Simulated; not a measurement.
Consider the cleavage of the Si–Si bond: `NC[SiH]([SiH3])S` + H–F → `F[SiH3]` + `NC[SiH2]S`.

Computed with an electronic-structure code on PBE0-D4/def2-TZVP structures; ΔE is electronic, products minus reactants. CCSD(T)/CBS adds triple-zeta CCSD(T) − MP2 to the extrapolated MP2 energy (def2 sets, frozen cores). This one scheme is used for every species. Functionals use def2-TZVPP. Each species was taken in one conformer, which may not be the lowest.

Problem. Is it downhill or uphill in electronic energy at CCSD(T)/CBS, and by how much? (Estimate.)

Solution. The calculation gave: Downhill: ΔE = -1.24 eV.

Problem. What do these levels give: PBE-D4, PBE0-D4, ωB97X-V, ωB97M-V, B2PLYP, PBE, PBE0, SCS-MP2/def2-TZVPP, CCSD(T)/def2-TZVPP, HF/def2-QZVPP, MP2/def2-QZVPP, SCS-MP2/def2-QZVPP? (An estimate is asked.)

Solution. The calculation gave: PBE-D4 -0.99, PBE0-D4 -1.06, ωB97X-V -1.28, ωB97M-V -1.31, B2PLYP -1.39, PBE -1.08, PBE0 -1.14, SCS-MP2/def2-TZVPP -1.40, CCSD(T)/def2-TZVPP -1.26, HF/def2-QZVPP -1.71, MP2/def2-QZVPP -1.30, SCS-MP2/def2-QZVPP -1.40 eV.

Largest T1 diagnostic among the species: 0.011.

From PBE to PBE0 (25 % exact exchange), in def2-TZVPP and without D4, ΔE moves by −0.06 eV. In def2-TZVPP, CCSD(T) changes the Hartree–Fock value by +0.42 eV (the triples alone add +0.06 eV) and MP2 changes it by +0.38 eV.

Wall times of runs on species here: PBE0-D4/def2-TZVP relaxation (4 runs), 0.76 to 36 s each. They ran on 2 to 4 threads of AMD EPYC 7R13 or Arm Neoverse V1 (where recorded), plus one NVIDIA H100 GPU for one of the runs. Some shared hosts and GPUs; development build.
